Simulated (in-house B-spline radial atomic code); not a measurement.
A calculation on Fr IV (Fr3+) (an excited or competing configuration): its settings, and results tabulated from the run. Level of theory: Dirac-Hartree-Fock, average of the jj configuration, Fermi nucleus of rms radius 5.6951 fm; calculated with a B-spline radial code for spherical atoms.

In the input, a minus or plus after the letter marks the j = l - 1/2 or j = l + 1/2 subshell.

Command:
```bash
python run_scf.py task.json out
```
Settings (nuclear radius in fm, mass in u):
```
Z                87
configuration    1s2 2s2 2p6 3s2 3p6 3d10 4s2 4p6 4d10 4f14 5s2 5p6 5d-4 5d+5 5g+1 6s2 6p+4
hamiltonian      dirac
method           hf
spin_polarised   False
nucleus          fermi
rms_radius       5.6951
atomic_mass      223.01973
speed_of_light   137.035999084
```

Output (hartree, bohr):
```
 radial grid: 77 intervals, B-splines of order 8, outer radius 51.8919 bohr

 iter        energy (Eh)    residual
    1      -24299.479063    1.33e+00
    2      -24302.403780    7.08e-02
    3      -24302.480187    3.01e-02
    4      -24302.492420    1.36e-02
    5      -24302.494925    2.42e-03
    6      -24302.495034    2.03e-04
    7      -24302.495035    3.58e-05
    8      -24302.495035    1.47e-05
    9      -24302.495035    8.46e-07

 total energy                    -24302.49504
 kinetic                           28918.7416
 electron-nucleus                 -61880.8905
 electron-electron                  8659.6538

 first-order corrections (not in the total)
   Gaunt                            34.2805
   retardation                      -3.6286
   frequency dependence             -0.7602
   self-energy                      26.7275
   Uehling                          -6.1385
   Wichmann-Kroll                    0.3055
   recoil                            0.0349

 orbital      occ     eigenvalue          <r>       <r^2>       <1/r>     <1/r^3>       r_max    small
 1s1/2      2.000     -3744.1290     0.014802 0.000305665     111.259           -    0.008956  1.12e-01
 2s1/2      2.000      -692.1534    0.0614561  0.00454203     27.8221           -     0.05274  2.61e-02
 2p1/2      2.000      -665.1441    0.0501799  0.00317344      27.731           -     0.03822  2.62e-02
 2p3/2      4.000      -558.0951    0.0596958  0.00434258     21.3536     28810.4     0.04648  2.26e-02
 3s1/2      2.000      -174.8549     0.159631   0.0293155     10.1855           -      0.1484  8.90e-03
 3p1/2      2.000      -162.6602     0.150616   0.0265522     10.0809           -       0.138  8.83e-03
 3p3/2      4.000      -138.0942      0.16776   0.0327245     8.41096     7002.61      0.1545  7.81e-03
 3d3/2      4.000      -118.5814     0.145418   0.0248259     8.29282     1231.38      0.1195  7.66e-03
 3d5/2      6.000      -113.4999     0.150572   0.0264898     7.93622     978.754       0.124  7.39e-03
 4s1/2      2.000       -45.1341     0.349706    0.138096     4.33467           -      0.3321  3.12e-03
 4p1/2      2.000       -39.6996     0.349639     0.13914     4.22241           -      0.3291  3.02e-03
 4p3/2      4.000       -33.4063     0.383372    0.166984     3.66951     1789.15      0.3609  2.66e-03
 4d3/2      4.000       -24.6314     0.383705    0.169775     3.47669     291.659      0.3506  2.45e-03
 4d5/2      6.000       -23.4406     0.394857    0.179597      3.3493     225.927      0.3604  2.34e-03
 4f5/2      6.000       -11.9227     0.393105    0.182202     3.04638     52.7856      0.3129  1.98e-03
 4f7/2      8.000       -11.6327      0.39852     0.18707     3.00019     49.7978      0.3173  1.94e-03
 5s1/2      2.000       -10.8021     0.752696    0.632569     1.85189           -      0.7066  9.02e-04
 5p1/2      2.000        -8.7136     0.792441    0.704607     1.73639           -      0.7337  8.15e-04
 5p3/2      4.000        -7.3246     0.865077    0.839035     1.54807     371.332      0.8007  7.07e-04
 5d3/2      4.000        -4.1990     0.991017     1.11408      1.3246      48.195       0.884  5.39e-04
 5d5/2      5.000        -4.0056      1.02507     1.19355     1.27625     36.7944      0.9106  5.09e-04
 5g9/2      1.000        -0.3223      6.74913     49.8867     0.16408  0.00645526       6.147  8.98e-06
 6s1/2      2.000        -2.6318      1.67946     3.13867    0.779124           -       1.547  2.13e-04
 6p3/2      4.000        -1.7694      2.02591     4.56831     0.62984     62.8773       1.853  1.48e-04
```

Cost of the run: 2.6 s on 1 thread of Arm Neoverse N1 (shared host).

For the Dirac Hamiltonian the kinetic term is c α·p + (β - 1)c².
